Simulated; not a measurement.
Cost and result up the ladder for Al(CO)F3 (AlCOF₃) (6 atoms). Charge 0, multiplicity 1. Geometry: r2SCAN-D4/def2-SVP.

```xyz
6

Al   -0.678   -0.384    0.238
C     1.125    0.639   -0.396
O     2.062    1.167   -0.724
F    -1.607    0.033   -1.071
F    -0.882    0.450    1.657
F    -0.019   -1.905    0.295
```

The program on 4 threads of Intel Xeon on a shared host. Times are rough, and most runs start from the orbitals of an earlier one. ωB97M-V/def2-TZVP serves as the yardstick here, not as an exact answer. Differences are given only for rows in sets of like size (and for xTB, whose basis is part of the method), since another set adds its own error. Binding counts from free atoms at the same level (Al doublet, C triplet, O triplet, F doublet; other spins of the atoms weren't run), without zero-point energy or a counterpoise term.

LC-ωPBE has ω = 0.4 bohr⁻¹. B3LYP takes the VWN-RPA correlation. Correlated methods freeze 10 core orbitals.

Correlated methods converge slowly with the basis.

| level | functions | wall time | binding energy per atom (eV) | difference from ωB97M-V/def2-TZVP (eV) |
| --- | --- | --- | --- | --- |
| PBE-D4/def2-SVP | 88 | 0.5 s | 5.17 | – |
| B3LYP-D4/6-31G | 58 | 0.55 s | 4.35 | – |
| PBE-D4/def2-TZVP | 192 | 0.9 s | 5.15 | 0.11 |
| LC-ωPBE/def2-TZVP | 192 | 1.3 s | 5.03 | 0.00 |
| PBE-D4/def2-TZVPD | 240 | 1.6 s | 5.14 | 0.11 |
| r2SCAN-D4/def2-TZVP (with forces) | 192 | 2.1 s | 5.03 | 0.00 |
| PBE0-D4/def2-TZVPD | 240 | 2.1 s | 4.94 | -0.10 |
| r2SCAN0-D4/def2-TZVP | 192 | 2.1 s | 4.84 | -0.19 |
| PBE-QIDH/def2-TZVP | 192 | 2.5 s | 4.96 | -0.08 |
| RPA@PBE/def2-TZVP | 192 | 2.5 s | 4.57 | -0.47 |
| r2SCAN-D4/def2-TZVPD | 240 | 2.7 s | 5.03 | 0.00 |
| ωB97X-V/def2-TZVP | 192 | 3.3 s | 5.02 | -0.02 |
| ωB97M-V/def2-TZVP | 192 | 3.5 s | 5.03 | 0.00 |
| CCSD(T)/def2-TZVPP | 197 | 38 s | 4.92 | -0.11 |
